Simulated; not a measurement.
All-electron atom: the mercury ion Hg+ in [Xe] 4f14 5d10 6s0.5 7s0.5 (fractional occupations, a model configuration). All-electron calculation, Dirac Kohn-Sham, BLYP, spin-unpolarised, spherical densities, point nucleus. Program: a radial shooting solver on a logarithmic mesh with Libxc functionals.

Spin-orbit splittings of the eigenvalues, e(l+1/2) - e(l-1/2), with zeta = 2 splitting/(2l+1) and mean radii in bohr:

shell,occ.,splitting (eV),zeta (eV),<r> j=l-1/2,<r> j=l+1/2
2p,6,1949,1299,0.05692,0.06559
3p,6,431.6,287.7,0.1704,0.1863
3d,10,92.46,36.99,0.1621,0.1670
4p,6,104.3,69.51,0.4011,0.4354
4d,10,19.43,7.772,0.4425,0.4537
4f,14,4.193,1.198,0.4794,0.4861
5p,6,18.32,12.21,0.9717,1.069
5d,10,1.892,0.7568,1.429,1.489
6p,0,1.341,0.8938,3.086,3.438
6d,0,0.06429,0.02571,6.284,6.416

Cost: the calculation behind this took 0.27 s of wall time on one thread (processor not recorded).
